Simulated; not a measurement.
At2+, configuration [Hg] 6p1 7s2 (not the ground configuration).

Calculated with a radial shooting solver on a logarithmic mesh with Libxc functionals: scalar-relativistic Kohn-Sham, PBE, spin-unpolarised, spherical densities, point nucleus.

Energy parts (hartree):
total: -22865.9010
kinetic: 26142.3923
electron-nucleus: -57232.9217
Hartree: 8634.8204
exchange-correlation: -410.1920

Orbitals (lengths in bohr, moments of r in powers of bohr; r(90%) holds 90 % of the orbital's charge):
[
 {"orbital": "1s", "occ.": "2", "eigenvalue (hartree)": "-3526.933", "<r^2>": "0.0003248", "<r^4>": "2.946e-07", "r(90%)": "0.0281"},
 {"orbital": "2s", "occ.": "2", "eigenvalue (hartree)": "-640.2167", "<r^2>": "0.004905", "<r^4>": "0.00004188", "r(90%)": "0.100"},
 {"orbital": "2p", "occ.": "6", "eigenvalue (hartree)": "-544.4469", "<r^2>": "0.004236", "<r^4>": "0.00003569", "r(90%)": "0.0961"},
 {"orbital": "3s", "occ.": "2", "eigenvalue (hartree)": "-156.9705", "<r^2>": "0.03148", "<r^4>": "0.001493", "r(90%)": "0.243"},
 {"orbital": "3p", "occ.": "6", "eigenvalue (hartree)": "-129.8107", "<r^2>": "0.03294", "<r^4>": "0.001698", "r(90%)": "0.252"},
 {"orbital": "3d", "occ.": "10", "eigenvalue (hartree)": "-103.4328", "<r^2>": "0.02731", "<r^4>": "0.001304", "r(90%)": "0.237"},
 {"orbital": "4s", "occ.": "2", "eigenvalue (hartree)": "-37.74412", "<r^2>": "0.1488", "<r^4>": "0.03179", "r(90%)": "0.520"},
 {"orbital": "4p", "occ.": "6", "eigenvalue (hartree)": "-28.85272", "<r^2>": "0.1713", "<r^4>": "0.04308", "r(90%)": "0.562"},
 {"orbital": "4d", "occ.": "10", "eigenvalue (hartree)": "-18.96937", "<r^2>": "0.1903", "<r^4>": "0.05652", "r(90%)": "0.603"},
 {"orbital": "4f", "occ.": "14", "eigenvalue (hartree)": "-8.15741", "<r^2>": "0.2070", "<r^4>": "0.08077", "r(90%)": "0.657"},
 {"orbital": "5s", "occ.": "2", "eigenvalue (hartree)": "-7.85752", "<r^2>": "0.6951", "<r^4>": "0.6871", "r(90%)": "1.12"},
 {"orbital": "5p", "occ.": "6", "eigenvalue (hartree)": "-5.29433", "<r^2>": "0.8989", "<r^4>": "1.178", "r(90%)": "1.28"},
 {"orbital": "5d", "occ.": "10", "eigenvalue (hartree)": "-2.44705", "<r^2>": "1.410", "<r^4>": "3.140", "r(90%)": "1.64"},
 {"orbital": "6s", "occ.": "2", "eigenvalue (hartree)": "-1.60367", "<r^2>": "3.739", "<r^4>": "20.15", "r(90%)": "2.61"},
 {"orbital": "6p", "occ.": "1", "eigenvalue (hartree)": "-1.04024", "<r^2>": "5.671", "<r^4>": "47.51", "r(90%)": "3.24"},
 {"orbital": "6d", "occ.": "0", "eigenvalue (hartree)": "-0.49957", "<r^2>": "12.73", "<r^4>": "242.4", "r(90%)": "4.89"},
 {"orbital": "7s", "occ.": "2", "eigenvalue (hartree)": "-0.52356", "<r^2>": "18.05", "<r^4>": "447.0", "r(90%)": "5.64"},
 {"orbital": "7p", "occ.": "0", "eigenvalue (hartree)": "-0.37741", "<r^2>": "26.12", "<r^4>": "945.2", "r(90%)": "6.82"}
]

The highest occupied level is 7s at -14.247 eV. Summed over all electrons, <r^2> = 76.83 bohr^2, which gives a Langevin (diamagnetic) susceptibility term of -60.8 x 10^-6 cm^3/mol.

Time and hardware: the run behind this took 0.21 s (wall time) on one thread (processor not recorded).
